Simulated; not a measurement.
Results of a calculation; reference values are marked as such.
Isoelectronic series with 39 electrons, all held in the configuration [Kr] 4d1 5s2, which need not be the ground one along the series. Level of theory: scalar-relativistic Kohn-Sham, r2SCAN, spin-polarised, spherical densities, finite nucleus; open shells are filled with parallel spins first (spin-orbit coupling, left out, can overturn this in heavy ions); meta-GGA in the generalised Kohn-Sham scheme; Fermi nuclear charge, rms radius of each element as measured or else 0.836 A^(1/3) + 0.57 fm (a radial shooting solver on a logarithmic mesh with Libxc functionals). Total energies (hartree) and orbital eigenvalues (Ry) (* marks an orbital that is empty in some or all of the ions):

| ion | E (hartree) | 4d down* | 5s down | 5s up |
|---|---|---|---|---|
| Ag8+ | -5295.14209 | -10.66535 | -7.51623 | -7.54873 |
| Cs16+ | -7682.2811 | -30.30268 | -20.81815 | -20.85931 |
| Eu24+ | -10568.9203 | -58.31072 | -39.90501 | -39.95663 |
| Lu32+ | -13984.9140 | -94.57942 | -64.91939 | -64.98206 |
| Au40+ | -17969.7646 | -139.1159 | -96.16007 | -96.23416 |
| Fr48+ | -22575.0814 | -191.9765 | -134.0663 | -134.1523 |
| Am56+ | -27870.8731 | -253.2461 | -179.2566 | -179.3554 |
| Lr64+ | -33955.1209 | -323.0284 | -232.6068 | -232.7203 |
| Rg72+ | -40964.5257 | -401.4424 | -295.3547 | -295.4865 |

Timing: 9 timed runs behind this took 0.22 to 0.25 s of wall time each (median 0.24 s), on one thread (processor not recorded).
